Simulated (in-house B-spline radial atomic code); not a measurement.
Configurations of Ac3+, with energies counted from [Xe] 4f14 5d10 6s2 6p6. Level of theory: Dirac-Hartree-Fock, average of configuration, Fermi nucleus of rms radius 5.66974 fm; calculated with an all-electron radial atomic-structure program (B-spline basis). Energies include first-order Breit, QED and recoil terms.

Occupations are held fixed; configurations that lie above the ionisation limit could autoionise.

```tsv
configuration	E - E(ref) (eV)	highest orbital	its <r> (bohr)
[Xe] 4f14 5d10 6s1 6p6 6f1	58.288	6f7/2	5.272
[Xe] 4f14 5d10 6s1 6p6 6g1	64.367	6g7/2	10.82
[Xe] 4f14 5d9 6s2 6p6 10p1	105.77	10p3/2	15.56
[Xe] 4f14 5d9 6s2 6p6 8g1	107.6	8g7/2	21.22
[Kr] 4d10 4f14 5s2 5p5 5d10 6s2 6p6 8d1	212.02	8d5/2	9.159
[Kr] 4d10 4f14 5s2 5p5 5d10 6s2 6p6 6g1	214.35	6g7/2	10.83
[Kr] 4d10 4f14 5s2 5p5 5d10 6s2 6p6 9d1	214.59	9d5/2	13.4
[Xe] 4f13 5d10 6s2 6p6 8g1	338.99	8g7/2	21.24
[Kr] 4d9 4f14 5s2 5p6 5d10 6s2 6p6 7p1	670.83	7p3/2	4.27
[Kr] 4d9 4f14 5s2 5p6 5d10 6s2 6p6 6f1	677.83	6f7/2	5.15
[Kr] 4d9 4f14 5s2 5p6 5d10 6s2 6p6 8g1	686.83	8g7/2	21.24
```

Task: Order these further configurations by energy, lowest first.
A. [Xe] 4f14 5d9 6s2 6p6 8p1
B. [Kr] 4d9 4f14 5s2 5p6 5d10 6s2 6p6 6g1
C. [Xe] 4f14 5d10 6s1 6p6 6d1
D. [Xe] 4f14 5d10 6s1 6p6 7p1
E. [Kr] 4d9 4f14 5s2 5p6 5d10 6s2 6p6 9g1

Result: C (44.842 eV), D (51.334 eV), A (99.798 eV), B (684.17 eV), E (687.55 eV).

Task: How far above the reference does [Xe] 4f13 5d10 6s2 6p6 10d1 lie?

Result: 338.1 eV; its least bound orbital is 10d5/2 with <r> = 18.36 bohr.

Task: How far above the reference does [Xe] 4f13 5d10 6s2 6p6 10g1 lie?

Result: 340.22 eV; its least bound orbital is 10g7/2 with <r> = 34.66 bohr.

Task: How far above the reference does [Xe] 4f13 5d10 6s2 6p6 10p1 lie?

Result: 337.14 eV; its least bound orbital is 10p3/2 with <r> = 15.52 bohr.

Task: One of these lies 323 eV from the reference. Which?
A. [Xe] 4f14 5d9 6s2 6p6 10f1
B. [Xe] 4f13 5d10 6s2 6p6 6g1
C. [Xe] 4f14 5d10 6s1 6p6 8p1
D. [Xe] 4f13 5d10 6s2 6p6 7p1

Result: D.

Timing: 24 timed runs behind this took 1.8 to 6.9 s of wall time each (median 2 s), on one thread (processor not recorded).
